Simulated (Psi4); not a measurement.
Cl$_{2}$Ni (SMILES [Cl][Ni][Cl]), triplet, geometry from GFN2-xTB (such geometries of metal compounds can be far from the true shape).

The Psi4 input:
```
memory 2 GB

molecule mol {
0 3
Ni    0.000000    0.000000    0.000000
Cl    0.000000    0.000000    1.934826
Cl   -0.000000   -0.000000   -1.934826
}

set {
  basis def2-tzvp
  reference uks
  scf_type pk
  puream true
  d_convergence 1e-8
  dft_radial_points 99
  dft_spherical_points 590
}

energy('wb97x')
print_variables()
```

**Question.** Give the <S^2> at the level Psi4 with WB97X/def2-TZVP.

**Answer.** 2.011

**Question.** What number of basis functions does WB97X/def2-TZVP give?

**Answer.** 119

The <S^2> belongs to the state on which the SCF converged, which isn't shown to be the lowest.

**Question.** Roughly what does it cost on one core?

**Answer.** roughly 30 core-seconds.
